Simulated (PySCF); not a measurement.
# Proton affinity (−ΔH): calculation against experiment

Computed at ωB97X-D3(BJ)/def2-TZVP // PBE0-D3(BJ)/def2-SVP with PySCF (density fitting, grid level 2). Zero-point and thermal terms (298.15 K, 1 bar) come from unscaled PBE0-D3(BJ)/def2-SVP harmonic frequencies, with soft modes damped to free rotors in the entropy.

| molecule | computed / kJ/mol | measured / kJ/mol | difference |
| --- | --- | --- | --- |
| 1,1,1,3,3,3-hexafluoro-2-propanol, `OC(C(F)(F)F)C(F)(F)F` (C3H2F6O) | 675 | 687 | -12 |
| trifluoromethanesulfonic acid, `O=S(=O)(O)C(F)(F)F` (CHF3O3S) | 696 | 699 | -3 |
| hydrogen selenide, `[SeH2]` (H2Se) | 724 | 708 | 16 |
| 1-butanol, `CCCCO` (C4H10O) | 796 | 789 | 7 |
| acetone, `CC(C)=O` (C3H6O) | 828 | 812 | 16 |
| trans-1,3-pentadiene, `C=C/C=C/C` (C5H8) | 865 | 834 | 31 |
| thietane, `C1CSC1` (C3H6S) | 846 | 835 | 12 |
| pyrazine, `c1cnccn1` (C4H4N2) | 887 | 877 | 10 |
| ethanimine, `CC=N` (C2H5N) | 926 | 885 | 41 |
| `CCN` (C2H7N) | 923 | 912 | 11 |
| isobutylamine, `CC(C)CN` (C4H11N) | 934 | 925 | 9 |

Measured values: NIST Chemistry WebBook, evaluated or the median of agreeing entries. Evaluated proton affinities, basicities and acidities carry uncertainties of about 8 kJ/mol, some more. Mean signed difference 12.5 kJ/mol, mean absolute 15.2 kJ/mol, over these rows.

trans-1,3-pentadiene, ethanimine: the gap is larger than usual, and may come from another state, site, conformer or species, from the functional or basis, or from an outlying measurement.

Task: What do calculation and experiment give for `CN(C)CC(F)(F)F` (C4H8F3N)?

Result: Computed 913 kJ/mol, measured 903 kJ/mol.

Differences come from unrounded values, so a last digit can differ from that of the printed terms.

Cost: 12 timed runs behind this (inputs of 3 to 16 atoms) needed 18 s to 47 min of wall time each (median 11 min), on one thread of various Arm Neoverse and Intel Xeon processors. The hosts were shared, so the times are rough.
